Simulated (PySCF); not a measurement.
## Predicted spectroscopic data

[PySCF: GIAO PBE0/pcSseg-1 shieldings; GFN2-xTB geometry; one conformer; no solvent; non-relativistic Hamiltonian; equivalent nuclei averaged]

Chemical shifts δ = σref − σ; $^{1}$H, $^{13}$C against TMS, all at this level. Splittings of carbon signals by F and P are missing where no couplings were computed. Where no couplings were computed, multiplicities follow the n + 1 count of equivalent neighbours, and m marks all less simple cases (inequivalent or close neighbours, rings, F or P nearby). Shifts are as computed. Against solution values, carbons near 30 ppm lie about +3 ppm off and those near 130 ppm about +5 ppm; carbons on Cl a further +6 ppm. Of 1211 compounds with measured shifts, 218 miss one by over three times the rms of a fit or turn the order of signals round; such compounds aren't used in these exercises. Carbons bonded to Cl come out too deshielded.

**1.** `N1(C(C)C)C=PC=C1Cl`, C₆H₉ClNP. $^{1}$H NMR (400 MHz, computed): δ 8.13 (m, 1H), 7.11 (m, 1H), 4.75 (sept, 1H), 1.40 (d, 6H). $^{13}$C{$^{1}$H} NMR (computed): δ 153.8, 131.6, 128.5, 51.1, 26.0.

**2.** `C[C@@H]1COC(=O)O[C@@H]1[SiH3]`, C₅H₁₀O₃Si. $^{1}$H NMR (400 MHz, computed): δ 4.51 (m, 1H), 4.38 (m, 1H), 4.24 (m, 1H), 3.96 (d, 3H), 2.43 (m, 1H), 0.96 (d, 3H). $^{13}$C{$^{1}$H} NMR (computed): δ 150.0 (C), 75.6 (CH), 74.4 (CH2), 32.3 (CH), 15.0 (CH3).

Time and hardware: of two timed runs behind this (PBE0/pcSseg-1 NMR shielding; inputs of 18 to 19 atoms), the shorter took 2.1 min of wall time and the longer 2.6 min, on one thread of AMD EPYC or Intel Xeon Platinum 8488C. The hosts were shared with other jobs.
